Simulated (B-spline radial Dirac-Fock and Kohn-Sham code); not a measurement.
**Electron momentum distribution of Po⁷⁰⁺: Compton profiles**

System: Po⁷⁰⁺, configuration [Ne] 3s2 3p2.

The computed values come from a radial atomic solver: the impulse approximation on Dirac-Fock orbitals of the configuration average with a finite nucleus. pz is in atomic units of momentum; subshell profiles are per electron, for a selection of subshells; open shells are spread over both j values by their weights.

| pz | J total | J 2s1/2 | J 3s1/2 | J 3p3/2 |
| --- | --- | --- | --- | --- |
| 4.6 | 0.3199 | 0.0276 | 0.0408 | 0.0362 |
| 6.3 | 0.2890 | 0.0258 | 0.0297 | 0.0337 |
| 8.7 | 0.2440 | 0.0226 | 0.0167 | 0.0276 |
| 12 | 0.1919 | 0.0177 | 0.00752 | 0.0169 |
| 16 | 0.1489 | 0.0121 | 0.00550 | 0.00704 |
| 23 | 0.1014 | 0.00503 | 0.00450 | 0.00216 |
| 31 | 0.06355 | 0.00165 | 0.00170 | 0.00198 |
| 43 | 0.03173 | 0.000764 | 0.000276 | 0.00110 |

**Question.** What is the peak value J(0), and which subshell contributes most to it?

**Answer.** J(0) = 0.3638. The 3s1/2 subshell gives the largest part, 33 %.

Mean momentum ⟨p⟩ by subshell (a.u.): 1s1/2 94.4, 2s1/2 34.2, 2p1/2 44.5, 2p3/2 37.7, 3s1/2 18.9, 3p1/2 22.3, 3p3/2 20.4.
